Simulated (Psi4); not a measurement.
Intended: acetonitrile (C2H3N), singlet, geometry from GFN2-xTB, PBE/def2-SVP (Psi4).

Here is a job for Psi4.
```
memory 2 GB

molecule {
0 3
  C    -0.01475717    0.01116275   -1.16276182
  C     0.00347482   -0.00262846    0.27379184
  N     0.01797420   -0.01359621    1.41624111
  H    -0.00999740    1.04135020   -1.51688517
  H     0.86504779   -0.50670455   -1.54285244
  H    -0.91317570   -0.49067797   -1.52013028
}

set basis def2-svp
set reference uks

energy('pbe')
print_variables()
```

What the program printed (banner, timings and long lists left out):

```
   => Loading Basis Set <=

    Name: DEF2-SVP
    Role: ORBITAL
    Keyword: BASIS

         ---------------------------------------------------------
                                   SCF
               by Justin Turney, Rob Parrish, Andy Simmonett
                          and Daniel G. A. Smith
                              UKS Reference
         ---------------------------------------------------------

  ==> Geometry <==

    Molecular point group: c1
    Full point group: C1

    Geometry (in Angstrom), charge = 0, multiplicity = 3:

       Center              X                  Y                   Z               Mass
    ------------   -----------------  -----------------  -----------------  -----------------
         C           -0.016164203046     0.012227073645    -1.273626221400    12.000000000000
         C            0.002067786954    -0.001564136355     0.162927438600    12.000000000000
         N            0.016567166954    -0.012531886355     1.305376708600    14.003074004430
         H           -0.011404433046     1.042414523645    -1.627749571400     1.007825032230
         H            0.863640756954    -0.505640226355    -1.653716841400     1.007825032230
         H           -0.914582733046    -0.489613646355    -1.630994681400     1.007825032230

  Running in c1 symmetry.

  Rotational constants: A =      5.28850  B =      0.31593  C =      0.31593 [cm^-1]
  Rotational constants: A = 158545.23764  B =   9471.24028  C =   9471.24027 [MHz]
  Nuclear repulsion =   59.124696567084762

  Charge       = 0
  Multiplicity = 3
  Electrons    = 22
  Nalpha       = 12
  Nbeta        = 10

  ==> Algorithm <==

  SCF Algorithm Type is DF.
  DIIS enabled.
  MOM disabled.
  Fractional occupation disabled.
  Guess Type is SAD.
  Energy threshold   = 1.00e-06
  Density threshold  = 1.00e-06
  Integral threshold = 1.00e-12

  ==> Primary Basis <==

  Basis Set: DEF2-SVP
    Blend: DEF2-SVP
    Number of shells: 27
    Number of basis functions: 57
    Number of Cartesian functions: 60
    Spherical Harmonics?: true
    Max angular momentum: 2

  ==> DFT Potential <==

   => LibXC <=

    Version 7.1.2
    S. Lehtola, C. Steigemann, M. J. T. Oliveira, and M. A. L. Marques,  SoftwareX 7, 1–5 (2018) (10.1016/j.softx.2017.11.002)

   => Composite Functional: PBE <=

    PBE GGA Exchange-Correlation Functional

    J.P. Perdew et. al., Phys. Rev. Lett., 77(18), 3865-3868, 1996

    Deriv               =              1
[...]
      Ntotal   =   22.0000031406 ; deviation = 3.141e-06

   @Spin Contamination Metric:   4.122572620E-03
   @S^2 Expected:                2.000000000E+00
   @S^2 Observed:                2.004122573E+00
   @S   Expected:                1.000000000E+00
   @S   Observed:                1.000000000E+00

    Orbital Energies [Eh]
    ---------------------

    Alpha Occupied:

[...]
    Alpha Virtual:

[...]
    Beta Occupied:

[...]
      10A     -0.295022

    Beta Virtual:

[...]
    Final Occupation by Irrep:
              A
    DOCC [    10 ]
    SOCC [     2 ]
    NA   [    12 ]
    NB   [    10 ]

  @DF-UKS Final Energy:  -132.22411362920406

   => Energetics <=

    Nuclear Repulsion Energy =             59.1246965670847615
    One-Electron Energy =                -294.2884576370252603
    Two-Electron Energy =                 121.6215381504976847
    DFT Exchange-Correlation Energy =     -18.6818907097612268
    Empirical Dispersion Energy =           0.0000000000000000
    VV10 Nonlocal Energy =                  0.0000000000000000
    Total Energy =                       -132.2241136292040551

  UHF NO Occupations:
  HONO-2 :   10  A 1.9989209
  HONO-1 :   11  A 1.0000000
  HONO-0 :   12  A 1.0000000
  LUNO+0 :   13  A 0.0010791
  LUNO+1 :   14  A 0.0004996
  LUNO+2 :   15  A 0.0003232
  LUNO+3 :   16  A 0.0000693

Computation Completed

Properties will be evaluated at   0.000000,   0.000000,   0.000000 [a0]

Properties computed using the SCF density matrix

 Multipole Moments:

 ------------------------------------------------------------------------------------
     Multipole            Electronic (a.u.)      Nuclear  (a.u.)        Total (a.u.)
 ------------------------------------------------------------------------------------

 L = 1.  Multiply by 2.5417464519 to convert [e a0] to [Debye]
 Dipole X            :          0.0639460           -0.0584960            0.0054500
 Dipole Y            :         -0.0774097            0.0442481           -0.0331616
 Dipole Z            :          3.4951567           -4.6090738           -1.1139171
 Magnitude           :                                                    1.1144239

 ------------------------------------------------------------------------------------

  Variable Map:
  ----------------------------------------------------------------------------
[...]
  Array Variable Map:
  ----------------------------------------------------------------------------
[...]
[...]
```

Question: Why isn't this the intended calculation, and what should change?

Answer: The multiplicity was typed as 3. The run ends without an error, but with the wrong result: -132.22411 Eh against -132.48123 Eh for the correct input (161.3 kcal/mol). Mend: 0 1.
```diff
 molecule {
-0 3
+0 1
 set basis def2-svp
-set reference uks
```
